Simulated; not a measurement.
CH7NO2Si, SMILES `N[SiH2]C(O)O`. Total charge 0; spin multiplicity 1.

Z-matrix (Å, degrees):
```
Si
C 1 1.904
N 1 1.730 2 102.9
H 1 1.488 2 110.9 3 -124.0
H 1 1.485 2 110.6 3 113.8
O 2 1.413 1 105.8 3 75.3
O 2 1.403 1 109.0 3 -45.3
H 2 1.097 1 114.2 3 -162.8
H 3 1.007 1 119.3 2 143.7
H 3 1.009 1 118.7 2 -76.3
H 6 0.964 2 107.7 1 -172.7
H 7 0.969 2 106.8 1 38.7
```

(1) What are the harmonic wavenumbers in cm⁻¹ at PBE0-D4/def2-TZVP (finite differences of forces, unscaled)? (Best estimate.)

(2) Is this a minimum?

(3) Give the ideal-gas thermochemistry at 298.15 K and 1 bar (rigid rotor, harmonic oscillator; point group C1, symmetry number 1).

(4) Rotational constants (cm⁻¹)?

Answers

(1) The calculation gave: 73, 153, 218, 269, 333, 408, 477, 567, 576, 615, 651, 689, 815, 876, 926, 949, 1049, 1067, 1170, 1280, 1388, 1446, 1580, 2209, 2232, 3032, 3596, 3689, 3723, 3811.

(2) Yes, all 30 modes are real.

(3) Zero-point energy 238.5 kJ/mol; H(298) − E = 260.0 kJ/mol; entropy 343.8 J/(mol·K), of which translation 165.4, rotation 110.7, vibration 67.7; G(298) − E = 157.5 kJ/mol. Modes under 100 cm⁻¹ are hindered rotations or soft bends, so the harmonic entropy is rough.

(4) 0.1865, 0.09464, 0.08587.

Wall-clock times of runs on this molecule (12 atoms): PBE0-D4/def2-TZVP relaxation, 31 s; PBE0-D4/def2-TZVP vibrational analysis, 2.4 min. They ran on 4 threads of Arm Neoverse V2. The hosts were shared, and the program was a development build.
